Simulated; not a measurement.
Reactions of `N[SiH]1SC1F`.

Gas-phase electronic energies from the program, PBE0-D4/def2-TZVP geometries. CCSD(T)/CBS is the MP2 limit (def2-TZVPP, def2-QZVPP) plus CCSD(T) − MP2 in def2-TZVPP, frozen cores. This one scheme is used for every species, atoms too. Functionals use def2-TZVPP. No spin–orbit coupling; open shells (•) take unrestricted orbitals. Spin–orbit coupling would lower the free atoms: a little for C, F, S, Si. One conformer a species, not always the lowest.

```
                                                              reaction  ωB97M-V (kcal/mol)  PBE0-D4 (kcal/mol)  HF/CBS(def2) (kcal/mol)  CCSD(T)/CBS(def2) (kcal/mol)
                       `N[Si@@H]1S[C@@H]1F` + H₂ → `FC1[SiH2]S1` + NH₃                11.1                10.0                      8.0                          10.8
                 `N[Si@@H]1S[C@@H]1F` + CH₄ → `C[Si@H]1S[C@H]1F` + NH₃                14.4                13.5                     16.9                          14.2
                                 `N[Si@@H]1S[C@@H]1F` → `FC1N[SiH2]S1`                -1.7                -1.6                     -5.1                          -1.2
                        `N[Si@@H]1S[C@@H]1F` + H₂ → `N[SiH]1CS1` + H–F               -25.3               -26.0                    -29.4                         -28.2
                 `N[Si@@H]1S[C@@H]1F` → C• + F• + 4 H• + N• + S• + Si•               765.7               762.8                    513.3                         760.1
                `N[Si@@H]1S[C@@H]1F` + H–F → `F[C@H]1S[Si@@H]1F` + NH₃               -16.7               -15.4                    -19.1                         -15.8
                 `N[Si@@H]1S[C@@H]1F` + H₂O → `O[Si@H]1S[C@H]1F` + NH₃                -9.7                -8.9                    -10.8                          -9.1
`N[Si@@H]1S[C@@H]1F` + `FC[SiH2]S` → `F[C@H]1S[Si@@H]1F` + `NC[SiH2]S`               -20.1               -20.0                    -20.7                         -21.4
```

Largest T1 diagnostic: 0.014, for `FC1[SiH2]S1`.

Wall times of runs on species here (2 to 11 atoms): CCSD(T)/def2-QZVPP single point (5 runs), 0.15 to 10 s each on 2 threads; B97M-V/def2-TZVPP single point (10 runs), 0.15 to 14 s each on 2 threads; PBE0-D4/def2-TZVP relaxation (14 runs), 0.15 to 53 s each on 2 to 4 threads; CCSD(T)/def2-TZVPP single point (14 runs), 0.1 s to 2.4 min each on 2 to 4 threads. They ran on various AMD EPYC, Arm Neoverse and Intel Xeon processors (where recorded). Some hosts were shared, so the times are rough. The program was a development build.
